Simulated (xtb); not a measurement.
Someone meant to run GFN2-xTB with ALPB(water) (xtb 6.7.1) on C4H5N, triplet, geometry from GFN2-xTB (a higher spin typed on purpose: for a closed-shell molecule this is an excited state).

Input for xtb:
```
$ xtb mol.xyz --gfn 2 --chrg 0 --uhf 2 --alpb water --json

# file mol.xyz
10
C    -0.09069040   -1.14311339    0.47325266
C    -1.15216424   -0.34005161    0.23457278
C    -0.67499638    0.88543262   -0.32672686
N     0.71043910    0.77413531   -0.61033352
C     1.12254364   -0.38214900    0.11911854
H    -0.07267688   -2.13288630    0.88218847
H    -2.19048226   -0.55092279    0.40676778
H    -1.16843698    1.83898066   -0.33881735
H     1.26577454    1.61382546   -0.47662462
H     1.96459216   -0.30865605    0.79751756
```

The log (banner, timings and long lists left out):

```
########################################################################
[ERROR] Program stopped due to fatal error
-2- reading geometry input 'mol.xyz' failed
-1- Error: Atom number missmatch in xyz file
 --> mol.xyz:1:1-2
  |
1 | 10
  | ^^ found 9 atoms in input
  |
########################################################################
```

**Question.** Diagnose this run.

**Answer.** The XYZ file lacks its comment line. The program stops before any SCF cycle: `-1- Error: Atom number missmatch in xyz file`. Mend: add the second line.
```diff
 10
+
```
The mended run converges to -13.86326 Eh.
